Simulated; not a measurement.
Insertion of a divalent centre (a silylene, a carbene or their kin)

Start structure (GeH$_{4}$Se, closed shell), relaxed at PBE0-D4/def2-TZVP:

```tsv
atom	x (Å)	y (Å)	z (Å)
Ge1	1.2818	0.6087	0.3655
H2	-0.7846	-0.5481	-1.8269
Se3	-0.9956	-0.4870	-0.3712
H4	0.5615	0.5968	1.7942
H5	1.7235	-0.9157	0.5551
H6	-1.7865	0.7454	-0.5167
```

The step: GeH₂ + H₂Se → GeH₄Se ([GeH3][SeH]); bonds formed: Ge1–H2; dative contacts that become bonds: Ge1–Se3; bonds broken: H2–Se3. Computed with an electronic-structure code (basis: def2-TZVPP and def2-QZVPP); correlated methods freeze the cores. Filled d shells of the heavier atoms are correlated. The def2 sets are not built for correlating such inner shells, so the correlated values are less sure here. Extrapolation: Hartree–Fock as exp(−7.88 √X), correlation as X^−2.97. Energies below are by CCSD(T) at an estimated basis limit (MP2 extrapolated from triple and quadruple zeta, plus CCSD(T) − MP2 in triple zeta).

**Question.** What are the electronic barrier and the energy of the step, from the start structure to the end structure? (An estimate is asked for; the value comes from the calculation.)

**Answer.** The calculation gives: Barrier 0.521 eV; step energy -1.627 eV (downhill); reverse barrier, their difference, 2.148 eV. Barrier and step energy count from the start structure, the reverse barrier from the end structure.

The saddle point: One imaginary mode of 642i cm⁻¹.
| pair | start (Å) | saddle (Å) | end (Å) |
| --- | --- | --- | --- |
| Ge1–H2 | 3.23 | 1.69 | 1.54 |
| Ge1–Se3 | 2.63 | 2.72 | 2.36 |
| H2–Se3 | 1.47 | 1.76 | 3.23 |

Zero-point energy (harmonic, PBE0-D4): ZPE is 0.800 eV at the start and 0.740 eV at the saddle, so the barrier goes from 0.521 to 0.462 eV.

No T1 diagnostic of these runs exceeds 0.013. The restricted Hartree–Fock reference is unstable towards an unrestricted one at one or more of these structures.

Losses and insertions of silylenes and their heavier kin drive the gas-phase chemistry of silicon and germanium vapour deposition.

Labels in which every atom is bracketed show which atoms are joined, not bond orders.

For scale, one of the runs: CCSD(T)/def2-TZVPP, 152 basis functions, launched by `dft run in.yaml --threads 2 --pin off --events-out ev --progress --plain --max-ram 4352MiB`. Time: 31 s of wall clock on 2 CPU threads of an Arm Neoverse V2; the host was shared. Peak host memory: 1 GiB.
